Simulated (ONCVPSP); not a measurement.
## Logarithmic derivatives: Si (Z = 14), ONCV

| Quantity | Value |
| --- | --- |
| Element | Si (Z = 14) |
| Generator | ONCVPSP 4.0.1 |
| Type | optimised norm-conserving Vanderbilt (ONCV) |
| Functional | PBE |
| Relativity | non-relativistic |
| Frozen core | [Ne] |
| Valence charge | 4 |
| Reference configuration | 3s2 3p2 |
| Partial waves | 3s: rc 1.95 bohr, ncon 4, nbas 7, qcut 3.2 1/bohr, 1 projector; 3p: rc 1.70 bohr, ncon 4, nbas 7, qcut 4.8 1/bohr, 2 projectors, debl 2.1 Ha |
| Local potential | polynomial inside 1.65 bohr (lpopt 4, dvloc0 6 Ha) |
| Core correction | none |

The phase is arctan(r·R′/R) of the radial function R(r), unwrapped; energies in Ha, scanned from -2 to 5 Ha. A pole is an energy at which the radial function vanishes at the test radius. The pseudo phase is shifted by a multiple of π to meet the all-electron one at the reference energy, and phase errors are pseudo minus all-electron; the curves can meet again beyond the range given. Levels narrower than the energy grid can be missing from the lists of poles.

For each channel, where are the poles, and over which energies does the pseudopotential scatter like the atom?

```
channel  radius (bohr)  reference energy (Ha)  poles, all-electron  poles, pseudo  unbroken range about the reference energy with phases within 0.05 rad  phase error 1 Ha above the reference energy (rad)
      s           1.98                  -0.40                 1.08           1.00                                                              below 1.8                                             -0.007
      p           1.73                  -0.15                 2.52           2.51                                                              below 4.6                                             -0.000
```

Phases in the s channel:

```csv
E (Ha),all-electron,pseudo
-1.98,1.085,1.079
-1.80,1.025,1.019
-1.62,0.945,0.938
-1.44,0.833,0.825
-1.26,0.667,0.659
-1.08,0.419,0.410
-0.90,0.061,0.054
-0.72,-0.358,-0.361
-0.54,-0.720,-0.721
-0.36,-0.975,-0.975
-0.18,-1.145,-1.145
0.00,-1.261,-1.263
0.18,-1.345,-1.349
0.36,-1.409,-1.414
0.54,-1.460,-1.467
0.72,-1.502,-1.511
0.90,-1.539,-1.550
1.08,-1.571,-1.586
1.26,-1.601,-1.621
1.44,-1.630,-1.656
1.62,-1.659,-1.694
1.80,-1.689,-1.736
1.98,-1.722,-1.786
2.16,-1.758,-1.851
2.34,-1.800,-1.942
2.52,-1.851,-2.081
2.70,-1.917,-2.322
2.88,-2.008,-2.770
3.06,-2.141,-3.413
3.24,-2.351,-3.903
3.42,-2.692,-4.168
3.60,-3.179,-4.317
3.78,-3.650,-4.410
3.96,-3.967,-4.473
4.14,-4.161,-4.520
4.32,-4.284,-4.556
4.50,-4.368,-4.585
4.68,-4.428,-4.609
4.86,-4.473,-4.630
```

Run time: the ONCVPSP run behind this needed 1.8 s on one thread (processor not recorded).
